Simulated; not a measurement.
Results of a calculation; reference values are marked as such.
Q: The mean radii <r> (bohr) of the occupied orbitals of an atom or ion are listed with their occupations. Level of theory: scalar-relativistic Kohn-Sham, Slater X-alpha with alpha = 0.577, spin-polarised, spherical densities, point nucleus (a radial shooting solver on a logarithmic mesh with Libxc functionals).

orbital  occ.      <r>
1s down     1  0.01120
1s up       1  0.01120
2s up       1  0.04703
2s down     1  0.04703
2p up       3  0.04582
2p down     3  0.04582
3s up       1   0.1221
3s down     1   0.1221
3p up       3   0.1297
3p down     3   0.1297
3d up       5   0.1189
3d down     5   0.1189
4s up       1   0.2615
4s down     1   0.2615
4p up       3   0.2883
4p down     3   0.2883
4d up       5   0.2978
4d down     5   0.2978
4f up       7   0.2860
4f down     7   0.2860
5s up       1   0.5247
5s down     1   0.5248
5p up       3   0.6010
5p down     3   0.6010
5d up       5   0.6905
5d down     5   0.6904
6s up       1    1.144
6s down     1    1.142
6p up       3    1.477
6p down     3    1.468
5f up       7   0.9588
5f down     7   0.9532
7s up       1    3.326
7s down     1    3.407
6d up       2    3.060

Name the element and its charge. Open shells, if any, are filled with parallel spins first.

A: Z = 104, rutherfordium, charge 0: Rf in [Rn] 5f14 6d2 7s2. The 1s radius gives Z: for a bare nucleus <r> = (2 gamma + 1)/(2Z) with gamma = sqrt(1 - (Z/c)^2), 0.01107 bohr for Z = 104, and screening makes it slightly larger (0.01120 here). The occupations add up to 104, and the charge is Z minus that.

The run behind this needed 0.62 s of wall time on one thread (processor not recorded).
